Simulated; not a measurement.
Reactions of `[SiH3][S][SnH3]`.

Gas-phase electronic energies from the program, PBE0-D4/def2-TZVP geometries. CBS: MP2 limit from def2 TZ/QZ plus the TZ coupled-cluster correction, frozen cores. This one scheme is used for every species. Functionals use def2-TZVPP. No spin–orbit coupling; open shells (•) take unrestricted orbitals. def2 core potentials past Kr. For Cd, Ge, Sn outer-core shells are correlated without core-valence functions, which leaves a few kJ/mol of doubt a bond. Scalar relativity is left out up to krypton. One conformer a species, not always the lowest.

```
                                                                          reaction  ωB97X-V (eV)  HF/CBS(def2) (eV)
                             `[SiH3][S][SnH3]` + `OBO` → `OB[O][SnH3]` + `[SiH3]S`          0.36               0.33
                            `[SiH3][S][SnH3]` + `CCN` → `CC[NH][SnH3]` + `[SiH3]S`          0.80               0.85
                                      `[SiH3][S][SnH3]` → `[SiH3][S]`• + `[SnH3]`•          3.33               2.19
`[SiH3][S][SnH3]` + `F[CH]1[O][GeH2]1` → `F[C@@H]1[O][Ge@H]1[SiH3]` + `[SH][SnH3]`          0.37               0.44
                           `[SiH3][S][SnH3]` + `O=CO` → `O=C[O][SnH3]` + `[SiH3]S`          0.19               0.21
           `[SiH3][S][SnH3]` + `[OH][Cd][OH]` → `[OH][Cd][O][SiH3]` + `[SH][SnH3]`         -0.48              -0.76
```

(1) Give the CCSD(T)/CBS values in the same order. (Estimate.)

Largest T1 diagnostic: 0.017, for `[OH][Cd][OH]`.

Answers

(1) The program gave: 0.40, 0.81, 3.46, 0.38, 0.22, -0.42 eV.

Wall times of runs on species here (4 to 13 atoms): PBE0-D4/def2-TZVPP single point (15 runs), 0.5 to 9 s each; wB97X-V/def2-TZVPP single point (15 runs), 1.2 to 35 s each; CCSD(T)/def2-TZVPP single point (15 runs), 7 s to 5.7 min each; PBE0-D4/def2-TZVP vibrational analysis (12 runs), 11 s to 3.5 min each. They ran on 2 to 4 threads of various AMD EPYC and Arm Neoverse processors (where recorded). Some hosts were shared with other jobs. The program was a development build.
